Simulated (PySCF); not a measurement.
1,1-difluoro-2-methylprop-1-ene (C₄H₆F₂), SMILES CC(=C(F)F)C. Atoms are numbered in the order given.

```xyz
12

C      0.0000    -1.2856    -1.4013
C      0.0000     0.0000    -0.6347
C      0.0000     1.2856    -1.4013
C      0.0000     0.0000     0.6960
F      0.0000     1.0782     1.4530
F      0.0000    -1.0782     1.4530
H      0.8856    -1.3476    -2.0558
H      0.0000    -2.1630    -0.7419
H     -0.8856    -1.3476    -2.0558
H      0.0000     2.1630    -0.7419
H     -0.8856     1.3476    -2.0558
H      0.8856     1.3476    -2.0558
```

Geometry optimised at PBE0-D3(BJ)/def2-SVP.

Two levels are set side by side: PBE/pcSseg-1 (PySCF) and HF/pcSseg-1 (PySCF). GIAO shifts against CFCl3 (¹⁹F), TMS (¹H), TMS (¹³C) at the same level; non-relativistic, no solvent, atoms listed together averaged. Differences are taken from unrounded values.

```json
[
 {"quantity": "δ(¹³C) of C1, C3 (ppm)", "HF": "15.7", "PBE": "18.6", "PBE minus HF": "3.0"},
 {"quantity": "δ(¹³C) of C2 (ppm)", "HF": "88.2", "PBE": "84.5", "PBE minus HF": "-3.7"},
 {"quantity": "δ(¹³C) of C4 (ppm)", "HF": "158.4", "PBE": "164.0", "PBE minus HF": "5.6"},
 {"quantity": "δ(¹⁹F) of F5, F6 (ppm)", "HF": "-80.8", "PBE": "-119.4", "PBE minus HF": "-38.6"}
]
```

Rough cost on one machine, each run with all the roots and properties that it gave: HF against PBE within a factor of 2.
